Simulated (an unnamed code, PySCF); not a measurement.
Input for PySCF:
```python
from pyscf import gto, scf, cc

mol = gto.Mole()
mol.atom = '''
    C     0.079666    2.539458   -0.623977
    C     0.723640    1.163841   -0.647838
    N     0.044079    0.220196    0.288025
    C     0.973082   -0.825813    0.815530
    C     1.537329   -1.748276   -0.250973
    C    -1.203839   -0.337405   -0.305066
    C    -2.097264   -0.999560    0.729529
    H    -0.952055    2.520975   -0.964470
    H     0.114293    2.972000    0.373886
    H     0.629815    3.199799   -1.288421
    H     0.689082    0.739934   -1.652066
    H     1.768026    1.252526   -0.343486
    H    -0.249098    0.776986    1.100143
    H     0.433760   -1.410088    1.562081
    H     1.790760   -0.307072    1.320892
    H     2.070344   -1.201219   -1.022828
    H     0.769290   -2.361335   -0.712810
    H     2.245857   -2.421608    0.223903
    H    -1.744551    0.488961   -0.768491
    H    -0.926282   -1.044347   -1.086790
    H    -1.668091   -1.916545    1.122555
    H    -3.042600   -1.259077    0.261105
    H    -2.312795   -0.324733    1.555395
'''
mol.basis = 'sto-3g'
mol.charge = 1
mol.spin = 0
mol.verbose = 4
mol.build()

mf = scf.RHF(mol)
mf.kernel()

mycc = cc.CCSD(mf, frozen=7)
mycc.kernel()
et = mycc.ccsd_t()
print('E(CCSD(T)) = %.10f' % (mycc.e_tot + et))
```

Convert this to an input for the unnamed code.

One answer among several that fit: 
Unnamed-code input:
```yaml
crystal:
  periodic: [false, false, false]
  atoms:
    - {symbol: C, position_ang: [0.07966608, 2.53945812, -0.62397730]}
    - {symbol: C, position_ang: [0.72364037, 1.16384148, -0.64783776]}
    - {symbol: N, position_ang: [0.04407923, 0.22019569, 0.28802546]}
    - {symbol: C, position_ang: [0.97308232, -0.82581326, 0.81552992]}
    - {symbol: C, position_ang: [1.53732912, -1.74827637, -0.25097342]}
    - {symbol: C, position_ang: [-1.20383891, -0.33740470, -0.30506635]}
    - {symbol: C, position_ang: [-2.09726399, -0.99955970, 0.72952877]}
    - {symbol: H, position_ang: [-0.95205469, 2.52097517, -0.96447010]}
    - {symbol: H, position_ang: [0.11429324, 2.97200033, 0.37388602]}
    - {symbol: H, position_ang: [0.62981460, 3.19979884, -1.28842082]}
    - {symbol: H, position_ang: [0.68908210, 0.73993426, -1.65206601]}
    - {symbol: H, position_ang: [1.76802563, 1.25252643, -0.34348648]}
    - {symbol: H, position_ang: [-0.24909751, 0.77698603, 1.10014315]}
    - {symbol: H, position_ang: [0.43376012, -1.41008803, 1.56208121]}
    - {symbol: H, position_ang: [1.79076023, -0.30707233, 1.32089242]}
    - {symbol: H, position_ang: [2.07034356, -1.20121882, -1.02282765]}
    - {symbol: H, position_ang: [0.76929016, -2.36133525, -0.71280999]}
    - {symbol: H, position_ang: [2.24585653, -2.42160807, 0.22390252]}
    - {symbol: H, position_ang: [-1.74455085, 0.48896055, -0.76849135]}
    - {symbol: H, position_ang: [-0.92628160, -1.04434651, -1.08679007]}
    - {symbol: H, position_ang: [-1.66809131, -1.91654541, 1.12255547]}
    - {symbol: H, position_ang: [-3.04259983, -1.25907720, 0.26110545]}
    - {symbol: H, position_ang: [-2.31279475, -0.32473327, 1.55539512]}
basis:
  gaussian:
    orbitals: STO-3G
total_charge: 1
magnetization: {spin_polarized: false}
correlation: {method: ccsd_t, electrons: outside_noble_gas}
accuracy: high
```

Both were run: PySCF gave -287.871756 Eh and the unnamed code -287.871756 Eh, 0.000 mEh apart.
